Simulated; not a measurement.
A nudged elastic band was laid between two geometries of ClH$_{6}$NSi$_{2}$ (10 atoms, charge 0, multiplicity 1).

Level of theory: RKS r2SCAN-D4/def2-SVP.

```yaml
movable_images: 7
climbing_image: yes
spring: 5.0 eV/Å²
optimiser: quadratic models (default)
start_path: IDPP
force_threshold: 0.05 eV/Å
iteration_limit: 60
end_points: relaxed
```

First end point:

```xyz
10
Properties=species:S:1:pos:R:3
N -0.471 1.659 -0.476
Si -0.079 0.025 -0.844
Si 0.679 -1.032 1.098
Cl -1.701 -1.149 -1.503
H -1.047 1.870 0.334
H -0.664 2.315 -1.228
H 0.887 0.050 -1.976
H 0.916 -2.485 0.844
H -0.378 -0.893 2.148
H 1.941 -0.410 1.606
```

Last end point:

```xyz
10
Properties=species:S:1:pos:R:3
N 0.662 1.438 -0.850
Si -0.401 0.090 -0.735
Si 0.182 -1.190 1.132
Cl -2.430 0.584 -0.440
H 0.844 2.012 -0.032
H 0.664 2.009 -1.692
H -0.344 -0.625 -2.040
H 1.559 -1.757 1.001
H -0.793 -2.306 1.321
H 0.141 -0.305 2.338
```

**Question.** Which bonds break or form, and what moves?

**Answer.** No bond is made or broken. The dihedral Cl4–Si2–Si3–H8 goes from 52 to 173°. The two ends are copies of one structure, up to a mirror image or an exchange of like atoms.

**Question.** Give the energies along the band, and the barrier.

**Answer.** The run converged. The highest image is number 4 of 0 to 8, 0.056 eV above the ends, which have the same energy within 2 meV. A vibrational analysis at the climbing image gives one clearly imaginary mode, 110i cm⁻¹: a first-order saddle point.

```csv
image,path coordinate (Å),energy (eV),dihedral Cl4–Si2–Si3–H8 (°)
0,0.00,0.000,52
1,0.54,0.008,66
2,1.08,0.029,81
3,1.62,0.049,97
4,2.17,0.056,112
5,2.71,0.048,128
6,3.25,0.028,143
7,3.79,0.008,159
8,4.33,0.000,173
```

**Question.** What is the geometry of the highest image?

**Answer.** 
```xyz
10
Properties=species:S:1:pos:R:3
N 0.267 1.633 -0.723
Si -0.304 0.010 -0.787
Si 0.384 -1.140 1.147
Cl -2.398 -0.192 -0.883
H 0.154 2.176 0.128
H 0.167 2.229 -1.541
H 0.198 -0.575 -2.061
H 1.175 -2.355 0.775
H -0.804 -1.571 1.944
H 1.245 -0.266 2.004
```

**Question.** What are the harmonic wavenumbers there?

**Answer.** 110i, 128, 175, 228, 310, 408, 445, 498, 508, 535, 695, 817, 857, 874, 918, 928, 932, 1547, 2204, 2215, 2226, 2239, 3563, 3663 cm⁻¹.

The run took 84 s on 2 threads of AMD EPYC 7B13 (Zen 3), on a shared host, peak memory 0.18 GiB.
